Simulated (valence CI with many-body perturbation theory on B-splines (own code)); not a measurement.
**Hs XXXVII in brief**

Method: valence CI with perturbative core correlation (CI+MBPT): four valence electrons over a frozen Dirac-Fock core [Xe] 4f14, radial functions for each j: 7 s, 7 p, 8 d, 6 f, 4 g, 1 h, with the one-electron correlation potential Σ1 (screened to all orders), the two-electron term Σ2, the three-electron term Σ3, Breit, model QED; selected single and double excitations, second order for the rest, scaled by the run's own slope (own B-spline code, finite nucleus).

No measured spectrum was set against this ion. As an estimate, large intervals hold to a few tenths of a per cent, small ones and those within an open d or f shell to about a per cent. Excitations out of the core, of the other parity, are not computed and may begin above about 121 eV (a cautious bound); beyond it only levels of the ground parity were kept, without lifetimes.

Levels are named by their leading jj configuration (3d3/2^4 stands for four electrons in 3d with j = 3/2), which in mixed levels can hold well under half, so a name can repeat and another be missing.

Rates and lifetimes use the calculated energies. Strong lines usually hold to 10 to 20 %, long lifetimes can be off by a factor of two.

Task: What is the ground level?

Result: (5d3/2^4) J=0, composition 61 % 5d4 3P + 24 % 5d4 5D + 15 % 5d4 1S.

Task: Name the longest-lived excited levels whose lifetime is computed, and their main decay.

Result: (5d3/2^3 5d5/2) J=3 at 278860 cm⁻¹ lives 45.3 ms, mostly by M1 to (5d3/2^3 5d5/2) J=4. The lifetime of (5d3/2^3 5d5/2) J=4 is too uncertain to give, and may be longer.

Task: What is the ionisation energy?

Result: 1255.1 eV; NIST lists 1253 ± 5 eV (theoretical).

Task: How well does LS coupling describe the low levels?

Result: Among the lowest 20 levels the leading LS term, summed over configurations, holds 49 % on average. For single configurations the figures are 49 % in LS and 99 % in jj coupling. Terms mix most in the J = 2 level at 271530 cm⁻¹, where the leading one holds 26 %.

Run time: the calculation behind this took 1.9 min on one thread of Intel Xeon at 2.3 GHz. The host was shared with other jobs, which can slow a run.
